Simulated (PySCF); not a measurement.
AlGaH2O2F4

AlGaH2O2F4 is a molecule drawn as a unit of a network glass or zeolite (built as: Ga Al, F ends, O bridges), neutral, singlet. The structure was relaxed in the gas phase by PBE0-D3(BJ)/def2-SVP. No frequency run checks that it is a minimum.

SMILES: [F][Al-]1([F])[OH+][Ga-]([F])([F])[OH+]1

Coordinates in Å:
```
F1     -1.808    0.451   -1.933
Al2    -1.357    0.110   -0.375
F3     -2.566   -0.097    0.740
O4     -0.060   -1.175   -0.264
Ga5     1.397   -0.115    0.372
F6      1.831   -0.474    2.018
F7      2.650    0.105   -0.813
O8     -0.002    1.178    0.232
H9     -0.074   -2.121   -0.429
H10     0.031    2.112    0.453
```

Shieldings: GIAO PBE0/pcSseg-1. Shifts are against computed references at the same level: H TMS (σ 31.27 ppm). Core levels by delta-SCF with SCAN, pcX-2 on the ionised atom and pcseg-1 elsewhere, spin-free X2C (2p3/2 is the spin-free 2p value less a third of a first-order spin-orbit splitting); from the vacuum level, for chosen atoms.

Task: Give the shieldings and core levels atom by atom.

Result: 
```json
{"atoms": "F1 F3", "bonded to": "1 Al", "σ (ppm)": "379.9", "δ (ppm)": "-", "core level (eV)": "1s 691.97"}
{"atoms": "Al2", "bonded to": "2 F + 2 O", "σ (ppm)": "518.8", "δ (ppm)": "-", "core level (eV)": "2p3/2 82.35"}
{"atoms": "O4 O8", "bonded to": "1 Al + 1 Ga + 1 H", "σ (ppm)": "312.1", "δ (ppm)": "-", "core level (eV)": "1s 540.82"}
{"atoms": "Ga5", "bonded to": "2 F + 2 O", "σ (ppm)": "1655.5", "δ (ppm)": "-", "core level (eV)": "-"}
{"atoms": "F6 F7", "bonded to": "1 Ga", "σ (ppm)": "383.5", "δ (ppm)": "-", "core level (eV)": "1s 691.86"}
{"atoms": "H9 H10", "bonded to": "1 O", "σ (ppm)": "28.92", "δ (ppm)": "2.34", "core level (eV)": "-"}
```

Values are those of this one static structure; atoms that internal rotation interchanges would show their mean in an NMR spectrum.

Task: By CAM-B3LYP/def2-SVPD (TDDFT singlets, Tamm-Dancoff triplets, ionisation by delta-SCF), where does absorption start, and what does vertical ionisation take?

Result: The first singlet with intensity lies at 8.30 eV (f 0.001); what lies below it is dark. The lowest singlet lies at 8.22 eV (f 0.000), the strongest of the first 6 at 8.60 eV (f 0.121), the lowest triplet at 7.83 eV; vertical ionisation takes 13.67 eV.

Shieldings and excitations lack spin-orbit coupling, which matters at and next to atoms heavier than Zn.

Cost: 3 timed runs behind this (inputs of 10 atoms) took 23 s to 3.4 min of wall time each, on one thread of Arm Neoverse V2. For example: PBE0/pcSseg-1 NMR shielding, 24 s; TDDFT CAM-B3LYP/def2-SVPD, 3.4 min. Each time covers all that its run computed. The hosts were shared with other jobs.
